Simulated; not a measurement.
Reactions of `CC1=CC(C)=[O+][Al-]([Cl])([Cl])[O]1`.

Isolated molecules relaxed with PBE0-D4/def2-TZVP; ΔE leaves out vibrations. CBS: MP2 limit from def2 TZ/QZ plus the TZ coupled-cluster correction, frozen cores. This one scheme is used for every species, atoms too. For atomizations the MP2-based limit and the directly extrapolated one differ by several kJ/mol either way, and by 10 to 25 for some Ge, Se and Sn compounds, so smaller differences from it don't rank the levels. DFT in def2-TZVPP. Open shells (•) are unrestricted, without spin–orbit coupling. Spin–orbit coupling would lower the free atoms: a little for Al, C, Cl, O. Elements past krypton have def2 core potentials. For Ga, Ge, Sn outer-core shells are correlated without core-valence functions, so the limit isn't a true one: a few kJ/mol of doubt a bond, and 10 to 20 or more in all where bonds break to atoms. Scalar relativity is left out up to krypton. Each species was taken in one conformer, which may not be the lowest.

| reaction | B2PLYP (kcal/mol) | CCSD(T)/CBS(def2) (kcal/mol) |
| --- | --- | --- |
| `CC1=CC(C)=[O+][Al-]([Cl])([Cl])[O]1` + H₂O → `CC1=CC(C)=[O+][Al-]([OH])([Cl])[O]1` + HCl | 8.2 | 9.7 |
| `CC1=CC(C)=[O+][Al-]([Cl])([Cl])[O]1` + `[OH][GeH2][F]` → `CC1=CC(C)=[O+][Al-]([OH])([Cl])[O]1` + `[F][GeH2][Cl]` | 0.3 | 1.0 |
| `CC1=CC(C)=[O+][Al-]([Cl])([Cl])[O]1` → Al• + 5 C• + 2 Cl• + 7 H• + 2 O• | 1756.9 | 1774.7 |
| `CC1=CC(C)=[O+][Al-]([Cl])([Cl])[O]1` + `[OH][Ga]([F])[F]` → `CC1=CC(C)=[O+][Ga-]([F])([F])[O]1` + `[OH][Al]([Cl])[Cl]` | 4.5 | 4.3 |
| `CC1=CC(C)=[O+][Al-]([Cl])([Cl])[O]1` + `[OH][Sn][Cl]` → `CC1=CC(C)=[O+][Sn-]([Cl])[O]1` + `[OH][Al]([Cl])[Cl]` | 13.9 | 12.9 |

Largest T1 diagnostic: 0.018, for Al•.

Wall times of runs on species here (2 to 18 atoms): PBE0-D4/def2-TZVPP single point (11 runs), 0.2 to 6 s each on 2 to 5 threads, plus one NVIDIA H100 GPU for 4 of the runs; PBE0-D4/def2-TZVP vibrational analysis (7 runs), 0.8 to 44 s each on 2 to 4 threads. They ran on various AMD EPYC and Arm Neoverse processors (where recorded). Some hosts and some GPUs were shared, so the times are rough. The program was a development build.
